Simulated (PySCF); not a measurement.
PySCF input for C₂HF₃Si, SMILES F[Si](F)(F)C#C, PBE/def2-TZVP. Coordinates come from a B3LYP-D3(BJ)/def2-SVP optimisation.

```python
import numpy as np
from pyscf import gto, scf, dft, lo
from pyscf.data import radii
from pyscf.prop.polarizability import rks as pol

mol = gto.M(
    atom='''
    C    -0.00000001    0.00000000    2.69109901
    C    -0.00000000    0.00000000    1.47597102
    Si    0.00000000    0.00000000   -0.32318345
    F     1.29354251   -0.74682712   -0.89795619
    F     0.00000000    1.49365423   -0.89795621
    F    -1.29354251   -0.74682712   -0.89795621
    H    -0.00000001    0.00000000    3.76696558
    ''',
    basis='def2-TZVP',
    charge=0,
    spin=0,
    symmetry=True,
    max_memory=1600,
    verbose=4,
)
mf = dft.RKS(mol, xc='pbe').density_fit(auxbasis='def2-universal-jkfit')
mf.grids.level = 3
mf.conv_tol = 1e-10
mf.max_cycle = 100
mf.kernel()
mf.analyze()

# [left out here: the lines that compute and print the populations, bond orders and multipoles]
```

Program output:

```
PySCF version 2.14.0

[INPUT] verbose = 4
[INPUT] num. atoms = 7
[INPUT] num. electrons = 54
[INPUT] charge = 0
[INPUT] spin (= nelec alpha-beta = 2S) = 0
[INPUT] symmetry True subgroup None
[INPUT] Mole.unit = angstrom
[INPUT] Symbol           X                Y                Z      unit          X                Y                Z       unit  Magmom
[INPUT]  1 C     -0.000000010000   0.000000000000   2.691099010000 AA   -0.000000018897   0.000000000000   5.085440102988 Bohr   0.0
[INPUT]  2 C      0.000000000000   0.000000000000   1.475971020000 AA    0.000000000000   0.000000000000   2.789180995595 Bohr   0.0
[INPUT]  3 Si     0.000000000000   0.000000000000  -0.323183450000 AA    0.000000000000   0.000000000000  -0.610728208492 Bohr   0.0
[INPUT]  4 F      1.293542510000  -0.746827120000  -0.897956190000 AA    2.444441074382  -1.411298719198  -1.696891270958 Bohr   0.0
[INPUT]  5 F      0.000000000000   1.493654230000  -0.897956210000 AA    0.000000000000   2.822597419498  -1.696891308752 Bohr   0.0
[INPUT]  6 F     -1.293542510000  -0.746827120000  -0.897956210000 AA   -2.444441074382  -1.411298719198  -1.696891308752 Bohr   0.0
[INPUT]  7 H     -0.000000010000   0.000000000000   3.766965580000 AA   -0.000000018897   0.000000000000   7.118533266863 Bohr   0.0

nuclear repulsion = 291.502771074967
point group symmetry = C3v, use subgroup Cs
symmetry origin: [-2.44964498e-09 -3.14954351e-09 -1.04984781e-09]
symmetry axis x: [9.90709289e-10 1.00000000e+00 8.39963348e-10]
symmetry axis y: [ 5.28017249e-10 -8.39963348e-10  1.00000000e+00]
symmetry axis z: [ 1.00000000e+00 -9.90709289e-10 -5.28017250e-10]
num. orbitals of irrep A' = 124
num. orbitals of irrep A" = 74
number of shells = 72
number of NR pGTOs = 301
number of NR cGTOs = 198
basis = def2-TZVP
ecp = {}


******** <class 'pyscf.df.df_jk.DFSymAdaptedRKS'> ********
method = DFSymAdaptedRKS
initial guess = minao
damping factor = 0
level_shift factor = 0
DIIS = <class 'pyscf.scf.diis.CDIIS'>
diis_start_cycle = 1
diis_space = 8
diis_damp = 0
SCF conv_tol = 1e-10
SCF conv_tol_grad = None
SCF max_cycles = 100
direct_scf = False
XC library pyscf.dft.libxc version 7.1.2
    S. Lehtola, C. Steigemann, M. J. T. Oliveira, and M. A. L. Marques,  SoftwareX 7, 1–5 (2018)
XC functionals = pbe
    J. P. Perdew, K. Burke, and M. Ernzerhof,  Phys. Rev. Lett. 77, 3865 (1996)
    J. P. Perdew, K. Burke, and M. Ernzerhof,  Phys. Rev. Lett. 78, 1396 (1997)
    J. P. Perdew, K. Burke, and M. Ernzerhof,  Phys. Rev. Lett. 77, 3865 (1996)
    J. P. Perdew, K. Burke, and M. Ernzerhof,  Phys. Rev. Lett. 78, 1396 (1997)
radial grids:
    Treutler-Ahlrichs [JCP 102, 346 (1995); DOI:10.1063/1.469408] (M4) radial grids

becke partition: Becke, JCP 88, 2547 (1988); DOI:10.1063/1.454033
pruning grids: <function nwchem_prune>
grids dens level: 3
symmetrized grids: True
atomic radii adjust function: <function treutler_atomic_radii_adjust>
small_rho_cutoff = 0
Freeze 0 electrons in irreps []
    54 free electrons in irreps A' A"
Set gradient conv threshold to 1e-05
Initial guess from minao.
tot grids = 100016
init E= -666.137705466464
HOMO (A') = -0.35000020618542  LUMO (A") = -0.0996940079337847  gap/eV = 6.81118
cycle= 1 E= -665.466242789367  delta_E= 0.671  |g|=    1  |ddm|= 2.81
HOMO (A') = -0.229663573991348  LUMO (A") = -0.0392866266417542  gap/eV = 5.18042
cycle= 2 E= -665.039246049252  delta_E= 0.427  |g|= 1.96  |ddm|= 1.67
HOMO (A') = -0.272286577007044  LUMO (A") = -0.0582437858401263  gap/eV = 5.82440
cycle= 3 E= -665.622842600639  delta_E= -0.584  |g|= 0.171  |ddm|= 1.12
HOMO (A') = -0.303447770017357  LUMO (A") = -0.076431962324456  gap/eV = 6.17741
cycle= 4 E= -665.628260026353  delta_E= -0.00542  |g|= 0.089  |ddm|= 0.155
HOMO (A') = -0.299454142856519  LUMO (A") = -0.0742669869109847  gap/eV = 6.12765
cycle= 5 E= -665.628783645923  delta_E= -0.000524  |g|= 0.08  |ddm|= 0.0787
HOMO (A') = -0.296149895020172  LUMO (A") = -0.0723857192380635  gap/eV = 6.08893
cycle= 6 E= -665.63038703595  delta_E= -0.0016  |g|= 0.00493  |ddm|= 0.0426
HOMO (A') = -0.296010168173233  LUMO (A") = -0.0721744855947364  gap/eV = 6.09088
cycle= 7 E= -665.630391664546  delta_E= -4.63e-06  |g|= 0.00104  |ddm|= 0.00443
HOMO (A') = -0.296053261507247  LUMO (A") = -0.072233153286966  gap/eV = 6.09046
cycle= 8 E= -665.630391858197  delta_E= -1.94e-07  |g|= 0.000204  |ddm|= 0.000905
HOMO (A') = -0.296032602451255  LUMO (A") = -0.0722148662039146  gap/eV = 6.09039
cycle= 9 E= -665.630391865096  delta_E= -6.9e-09  |g|= 1.94e-05  |ddm|= 0.000169
HOMO (A') = -0.296034643056913  LUMO (A") = -0.0722165065369325  gap/eV = 6.09040
cycle= 10 E= -665.63039186515  delta_E= -5.39e-11  |g|= 3.46e-06  |ddm|= 2.09e-05
HOMO (A') = -0.296034848679376  LUMO (A") = -0.072216513747918  gap/eV = 6.09041
Extra cycle  E= -665.630391865144  delta_E= 6.37e-12  |g|= 6.77e-06  |ddm|= 6.69e-06
converged SCF energy = -665.630391865144
**** SCF Summaries ****
Total Energy =                        -665.630391865143793
[...]
pop of  0 C 2pz           1.15135
pop of  0 C 3px           0.00006
pop of  0 C 3py           0.00006
pop of  0 C 3pz           0.00623
pop of  0 C 4px           0.00044
pop of  0 C 4py           0.00044
pop of  0 C 4pz           0.00158
pop of  0 C 3dxy          0.00000
pop of  0 C 3dyz          0.00017
pop of  0 C 3dz^2         0.00333
pop of  0 C 3dxz          0.00017
pop of  0 C 3dx2-y2       0.00000
pop of  0 C 4dxy          0.00000
pop of  0 C 4dyz          0.00027
pop of  0 C 4dz^2         0.00017
pop of  0 C 4dxz          0.00027
pop of  0 C 4dx2-y2       0.00000
pop of  0 C 4f-3          0.00000
pop of  0 C 4f-2          0.00000
pop of  0 C 4f-1          0.00027
pop of  0 C 4f+0          0.00341
pop of  0 C 4f+1          0.00027
pop of  0 C 4f+2          0.00000
pop of  0 C 4f+3          0.00000
pop of  1 C 1s            1.99985
pop of  1 C 2s            1.07474
pop of  1 C 3s            0.00613
pop of  1 C 4s            0.00161
pop of  1 C 5s            0.00026
pop of  1 C 2px           1.01215
pop of  1 C 2py           1.01214
pop of  1 C 2pz           1.20592
pop of  1 C 3px           0.00118
pop of  1 C 3py           0.00118
pop of  1 C 3pz           0.00427
pop of  1 C 4px           0.00027
pop of  1 C 4py           0.00027
pop of  1 C 4pz           0.00350
pop of  1 C 3dxy          0.00019
pop of  1 C 3dyz          0.00062
pop of  1 C 3dz^2         0.00521
pop of  1 C 3dxz          0.00062
pop of  1 C 3dx2-y2       0.00019
pop of  1 C 4dxy          0.00010
pop of  1 C 4dyz          0.00082
pop of  1 C 4dz^2         0.00034
pop of  1 C 4dxz          0.00082
pop of  1 C 4dx2-y2       0.00010
pop of  1 C 4f-3          0.00000
pop of  1 C 4f-2          0.00003
pop of  1 C 4f-1          0.00083
pop of  1 C 4f+0          0.00360
pop of  1 C 4f+1          0.00083
pop of  1 C 4f+2          0.00003
pop of  1 C 4f+3          0.00000
pop of  2 Si 1s           1.99998
pop of  2 Si 2s           1.99957
pop of  2 Si 3s           0.72921
pop of  2 Si 4s           0.01290
pop of  2 Si 5s           0.00087
pop of  2 Si 2px          1.99981
pop of  2 Si 2py          1.99981
pop of  2 Si 2pz          1.99982
pop of  2 Si 3px          0.44473
pop of  2 Si 3py          0.44473
pop of  2 Si 3pz          0.60829
pop of  2 Si 4px          0.01491
pop of  2 Si 4py          0.01491
pop of  2 Si 4pz          0.01330
pop of  2 Si 5px          0.00274
pop of  2 Si 5py          0.00274
pop of  2 Si 5pz          0.00285
pop of  2 Si 6px          0.00027
pop of  2 Si 6py          0.00027
pop of  2 Si 6pz          0.00027
pop of  2 Si 3dxy         0.01494
pop of  2 Si 3dyz         0.01159
pop of  2 Si 3dz^2        0.01296
pop of  2 Si 3dxz         0.01159
pop of  2 Si 3dx2-y2      0.01494
pop of  2 Si 4dxy         0.00537
pop of  2 Si 4dyz         0.00443
pop of  2 Si 4dz^2        0.00509
pop of  2 Si 4dxz         0.00443
pop of  2 Si 4dx2-y2      0.00537
pop of  2 Si 4f-3         0.00070
pop of  2 Si 4f-2         0.00034
pop of  2 Si 4f-1         0.00128
pop of  2 Si 4f+0         0.00103
pop of  2 Si 4f+1         0.00128
pop of  2 Si 4f+2         0.00034
pop of  2 Si 4f+3         0.00259
pop of  3 F 1s            1.99995
pop of  3 F 2s            1.84280
pop of  3 F 3s            0.00238
pop of  3 F 4s            0.00050
pop of  3 F 5s            0.00007
pop of  3 F 2px           1.82199
pop of  3 F 2py           1.87917
pop of  3 F 2pz           1.89392
pop of  3 F 3px           0.00064
pop of  3 F 3py           0.00108
pop of  3 F 3pz           0.00160
pop of  3 F 4px           0.00091
pop of  3 F 4py           0.00041
pop of  3 F 4pz           0.00028
pop of  3 F 3dxy          0.00287
pop of  3 F 3dyz          0.00096
pop of  3 F 3dz^2         0.00125
pop of  3 F 3dxz          0.00223
pop of  3 F 3dx2-y2       0.00224
pop of  3 F 4dxy          0.00053
pop of  3 F 4dyz          0.00017
pop of  3 F 4dz^2         0.00023
pop of  3 F 4dxz          0.00040
pop of  3 F 4dx2-y2       0.00040
pop of  3 F 4f-3          0.00009
pop of  3 F 4f-2          0.00007
pop of  3 F 4f-1          0.00002
pop of  3 F 4f+0          0.00004
pop of  3 F 4f+1          0.00005
pop of  3 F 4f+2          0.00004
pop of  3 F 4f+3          0.00006
pop of  4 F 1s            1.99995
pop of  4 F 2s            1.84280
pop of  4 F 3s            0.00238
pop of  4 F 4s            0.00050
pop of  4 F 5s            0.00007
pop of  4 F 2px           1.90776
pop of  4 F 2py           1.79340
pop of  4 F 2pz           1.89392
pop of  4 F 3px           0.00130
pop of  4 F 3py           0.00042
pop of  4 F 3pz           0.00160
pop of  4 F 4px           0.00017
pop of  4 F 4py           0.00115
pop of  4 F 4pz           0.00028
pop of  4 F 3dxy          0.00192
pop of  4 F 3dyz          0.00287
pop of  4 F 3dz^2         0.00125
pop of  4 F 3dxz          0.00032
pop of  4 F 3dx2-y2       0.00318
pop of  4 F 4dxy          0.00033
pop of  4 F 4dyz          0.00051
pop of  4 F 4dz^2         0.00023
pop of  4 F 4dxz          0.00006
pop of  4 F 4dx2-y2       0.00060
pop of  4 F 4f-3          0.00009
pop of  4 F 4f-2          0.00002
pop of  4 F 4f-1          0.00006
pop of  4 F 4f+0          0.00004
pop of  4 F 4f+1          0.00000
pop of  4 F 4f+2          0.00008
pop of  4 F 4f+3          0.00006
pop of  5 F 1s            1.99995
pop of  5 F 2s            1.84280
pop of  5 F 3s            0.00238
pop of  5 F 4s            0.00050
pop of  5 F 5s            0.00007
pop of  5 F 2px           1.82199
pop of  5 F 2py           1.87917
pop of  5 F 2pz           1.89392
pop of  5 F 3px           0.00064
pop of  5 F 3py           0.00108
pop of  5 F 3pz           0.00160
pop of  5 F 4px           0.00091
pop of  5 F 4py           0.00041
pop of  5 F 4pz           0.00028
pop of  5 F 3dxy          0.00287
pop of  5 F 3dyz          0.00096
pop of  5 F 3dz^2         0.00125
pop of  5 F 3dxz          0.00223
pop of  5 F 3dx2-y2       0.00224
pop of  5 F 4dxy          0.00053
pop of  5 F 4dyz          0.00017
pop of  5 F 4dz^2         0.00023
pop of  5 F 4dxz          0.00040
pop of  5 F 4dx2-y2       0.00040
pop of  5 F 4f-3          0.00009
pop of  5 F 4f-2          0.00007
pop of  5 F 4f-1          0.00002
pop of  5 F 4f+0          0.00004
pop of  5 F 4f+1          0.00005
pop of  5 F 4f+2          0.00004
pop of  5 F 4f+3          0.00006
pop of  6 H 1s            0.79988
pop of  6 H 2s            0.00756
pop of  6 H 3s            0.00433
pop of  6 H 2px           0.00014
pop of  6 H 2py           0.00014
pop of  6 H 2pz           0.00110
 [note: PySCF takes these on meta-Lowdin orbitals]
 ** Mulliken atomic charges  **
charge of    0C =     -0.08684
charge of    1C =     -0.33781
charge of    2Si =      1.60976
charge of    3F =     -0.45731
charge of    4F =     -0.45731
charge of    5F =     -0.45731
charge of    6H =      0.18684
Dipole moment(X, Y, Z, Debye): -0.00000, -0.00000,  2.59907
Mulliken charges [-0.0812 -0.1771  0.825  -0.2513 -0.2513 -0.2513  0.1873] spin [0. 0. 0. 0. 0. 0. 0.]
lowdin charges [-0.0342 -0.1694 -0.1328  0.067   0.067   0.067   0.1355] spin [0. 0. 0. 0. 0. 0. 0.]
meta_lowdin charges [-0.0868 -0.3378  1.6098 -0.4573 -0.4573 -0.4573  0.1868] spin [0. 0. 0. 0. 0. 0. 0.]
IAO charges [-0.1188 -0.3959  1.7814 -0.4943 -0.4943 -0.4943  0.2163] spin [0. 0. 0. 0. 0. 0. 0.]
bond order C1-C2: Mayer 2.658, Wiberg (Lowdin) 2.975
bond order C1-Si3: Mayer 0.116, Wiberg (Lowdin) 0.338
bond order C2-Si3: Mayer 1.069, Wiberg (Lowdin) 1.133
bond order Si3-F4: Mayer 1.193, Wiberg (Lowdin) 1.750
bond order Si3-F5: Mayer 1.193, Wiberg (Lowdin) 1.750
bond order Si3-F6: Mayer 1.193, Wiberg (Lowdin) 1.750
bond order C1-H7: Mayer 0.972, Wiberg (Lowdin) 0.914
bond order C2-H7: Mayer -0.005, Wiberg (Lowdin) 0.121
dipole / D [-0.     -0.      2.5991] traceless quadrupole (Buckingham) / D A [[-5.637  0.    -0.   ]
 [ 0.    -5.637  0.   ]
 [-0.     0.    11.274]]
ESP charges [-0.216  -0.2386  0.9511 -0.2616 -0.2615 -0.2616  0.2881]
Isotropic polarizability 41.6370166312
Polarizability anisotropy 27.0472404278
```

Self-consistency was reached.

Cost: roughly 80 core-seconds.
